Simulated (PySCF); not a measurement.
Species: `C1CSC(SC1)OC(F)F`. The columns A, B, C and D hold Mulliken, IAO, Hirshfeld and ESP-fitted charges (e) of one PBE0/pcSseg-1 density (PySCF), in a shuffled order. Coordinates in Å (GFN2-xTB); the density's dipole moment is (-3.98, 0.11, 2.47) D.

```json
{"atom": "F1", "x": "3.384", "y": "-0.055", "z": "0.919", "A": "-0.314", "B": "-0.303", "C": "-0.114", "D": "-0.266"}
{"atom": "C2", "x": "3.019", "y": "-0.753", "z": "-0.189", "A": "+0.609", "B": "+0.681", "C": "+0.201", "D": "+0.607"}
{"atom": "F3", "x": "4.118", "y": "-0.903", "z": "-0.925", "A": "-0.277", "B": "-0.262", "C": "-0.094", "D": "-0.230"}
{"atom": "O4", "x": "2.109", "y": "-0.062", "z": "-0.922", "A": "-0.346", "B": "-0.446", "C": "-0.132", "D": "-0.098"}
{"atom": "C5", "x": "0.871", "y": "0.119", "z": "-0.315", "A": "-0.087", "B": "-0.113", "C": "+0.026", "D": "-0.399"}
{"atom": "S6", "x": "0.004", "y": "-1.487", "z": "-0.057", "A": "+0.041", "B": "+0.015", "C": "-0.016", "D": "-0.091"}
{"atom": "C7", "x": "-1.414", "y": "-0.798", "z": "0.861", "A": "-0.337", "B": "-0.332", "C": "-0.068", "D": "-0.385"}
{"atom": "C8", "x": "-2.229", "y": "0.176", "z": "0.026", "A": "-0.265", "B": "-0.203", "C": "-0.077", "D": "+0.310"}
{"atom": "C9", "x": "-1.488", "y": "1.470", "z": "-0.273", "A": "-0.342", "B": "-0.342", "C": "-0.069", "D": "-0.303"}
{"atom": "S10", "x": "-0.073", "y": "1.222", "z": "-1.405", "A": "+0.110", "B": "+0.097", "C": "-0.001", "D": "-0.067"}
{"atom": "H11", "x": "2.669", "y": "-1.746", "z": "0.152", "A": "+0.138", "B": "+0.104", "C": "+0.037", "D": "+0.033"}
{"atom": "H12", "x": "0.960", "y": "0.595", "z": "0.672", "A": "+0.142", "B": "+0.177", "C": "+0.030", "D": "+0.287"}
{"atom": "H13", "x": "-1.027", "y": "-0.327", "z": "1.767", "A": "+0.144", "B": "+0.152", "C": "+0.041", "D": "+0.142"}
{"atom": "H14", "x": "-2.009", "y": "-1.667", "z": "1.136", "A": "+0.169", "B": "+0.170", "C": "+0.055", "D": "+0.196"}
{"atom": "H15", "x": "-2.512", "y": "-0.303", "z": "-0.913", "A": "+0.154", "B": "+0.149", "C": "+0.038", "D": "+0.005"}
{"atom": "H16", "x": "-3.142", "y": "0.418", "z": "0.576", "A": "+0.147", "B": "+0.137", "C": "+0.048", "D": "-0.035"}
{"atom": "H17", "x": "-2.136", "y": "2.172", "z": "-0.794", "A": "+0.169", "B": "+0.169", "C": "+0.055", "D": "+0.170"}
{"atom": "H18", "x": "-1.115", "y": "1.938", "z": "0.640", "A": "+0.144", "B": "+0.152", "C": "+0.041", "D": "+0.125"}
```

Which column most likely holds the ESP-fitted charges?

D. Σ q r misses the density's dipole by 0.07 D (D), 1.42 D (B), 1.65 D (A), 2.41 D (C). Charges fitted to the outside potential are the only set here that is tied to the molecule's multipoles.

And the Hirshfeld charges?

C. The mean sizes are 0.063 e (C), 0.208 e (D), 0.219 e (A), 0.222 e (B), and Hirshfeld charges are commonly the smallest of these schemes.

As computed, A = IAO, B = Mulliken, C = Hirshfeld, D = ESP-fitted. Hydrogens on carbon: IAO +0.14 to +0.17, Mulliken +0.10 to +0.18, Hirshfeld +0.03 to +0.05, ESP-fitted -0.03 to +0.29 e.

The Hirshfeld scheme divides the density at each point in proportion to the densities of the neutral, spherically averaged free atoms. The Mulliken scheme gives each basis function's population to the atom it is centred on and halves the overlap population of two atoms between them.

Geometry: GFN2-xTB, one conformer, isolated molecule.

Run time: the PBE0/pcSseg-1 NMR shielding run behind this (18 atoms in its input) took 46 s (wall time) on one thread (processor not recorded).
